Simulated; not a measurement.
All-electron atom: the seaborgium ion Sg3+ in [Hg] 5f14 6p5 6d4 (not the ground configuration).

Calculated with a radial shooting solver on a logarithmic mesh with Libxc functionals: Dirac Kohn-Sham, PBEsol, spin-unpolarised, spherical densities, finite nucleus; open shells fill j = l - 1/2 first; Fermi nuclear charge, rms radius 5.97 fm (estimated from 0.836 A^(1/3) + 0.57 fm).

Energy parts (eV):
| part | energy |
|---|---|
| total | -1108410.37 |
| kinetic | 1494774.98 |
| electron-nucleus | -2986211.54 |
| Hartree | 399857.39 |
| exchange-correlation | -16831.19 |

Orbitals (lengths in bohr, moments of r in powers of bohr; r(max) is where P^2 peaks; r(90%) holds 90 % of the orbital's charge):
| orbital | occ. | eigenvalue (eV) | <1/r> | r(90%) | r(max) | small-component weight |
|---|---|---|---|---|---|---|
| 1s1/2 | 2 | -165095.9 | 162.5 | 0.0205 | 0.006084 | 1.79e-01 |
| 2s1/2 | 2 | -32691.61 | 42.70 | 0.0718 | 0.03846 | 4.35e-02 |
| 2p1/2 | 2 | -31763.77 | 42.98 | 0.0611 | 0.02596 | 4.40e-02 |
| 2p3/2 | 4 | -23797.10 | 26.91 | 0.0775 | 0.03693 | 3.45e-02 |
| 3s1/2 | 2 | -8635.140 | 15.18 | 0.175 | 0.1098 | 1.52e-02 |
| 3p1/2 | 2 | -8190.662 | 15.16 | 0.167 | 0.1004 | 1.53e-02 |
| 3p3/2 | 4 | -6289.078 | 10.88 | 0.197 | 0.1218 | 1.25e-02 |
| 3d3/2 | 4 | -5591.152 | 10.78 | 0.175 | 0.09254 | 1.24e-02 |
| 3d5/2 | 6 | -5244.362 | 10.07 | 0.183 | 0.09793 | 1.17e-02 |
| 4s1/2 | 2 | -2402.073 | 6.494 | 0.363 | 0.2432 | 5.83e-03 |
| 4p1/2 | 2 | -2189.366 | 6.403 | 0.361 | 0.2377 | 5.74e-03 |
| 4p3/2 | 4 | -1659.808 | 4.942 | 0.418 | 0.2775 | 4.66e-03 |
| 4d3/2 | 4 | -1326.361 | 4.773 | 0.417 | 0.2636 | 4.44e-03 |
| 4d5/2 | 6 | -1236.082 | 4.521 | 0.432 | 0.2742 | 4.20e-03 |
| 4f5/2 | 6 | -796.9340 | 4.297 | 0.418 | 0.2262 | 3.85e-03 |
| 4f7/2 | 8 | -771.0259 | 4.203 | 0.426 | 0.2307 | 3.76e-03 |
| 5s1/2 | 2 | -604.3729 | 2.980 | 0.714 | 0.4888 | 2.12e-03 |
| 5p1/2 | 2 | -512.6700 | 2.873 | 0.735 | 0.4956 | 2.01e-03 |
| 5p3/2 | 4 | -368.0008 | 2.305 | 0.854 | 0.5726 | 1.58e-03 |
| 5d3/2 | 4 | -234.1019 | 2.092 | 0.936 | 0.5984 | 1.35e-03 |
| 5d5/2 | 6 | -213.0778 | 1.988 | 0.975 | 0.6214 | 1.26e-03 |
| 5f5/2 | 6 | -60.6731 | 1.546 | 1.31 | 0.6975 | 8.06e-04 |
| 5f7/2 | 8 | -56.9448 | 1.503 | 1.35 | 0.7120 | 7.69e-04 |
| 6s1/2 | 2 | -119.0848 | 1.271 | 1.53 | 1.000 | 5.58e-04 |
| 6p1/2 | 2 | -89.1938 | 1.154 | 1.68 | 1.065 | 4.70e-04 |
| 6p3/2 | 3 | -63.5338 | 0.9144 | 2.04 | 1.271 | 3.21e-04 |
| 6d3/2 | 4 | -30.9100 | 0.6695 | 2.81 | 1.600 | 1.72e-04 |
| 6d5/2 | 0 | -28.9467 | 0.6317 | 2.96 | 1.687 | 1.54e-04 |

The highest occupied level is 6d3/2 at -30.910 eV. Summed over all electrons, <r^2> = 52.18 bohr^2, which gives a Langevin (diamagnetic) susceptibility term of -41.3 x 10^-6 cm^3/mol. The electron density at the nucleus is 2.049e+07 e/bohr^3. The density falls to 0.001 e/bohr^3 at r = 3.65 bohr.

Time and hardware: the calculation behind this needed 0.17 s on one thread (processor not recorded).
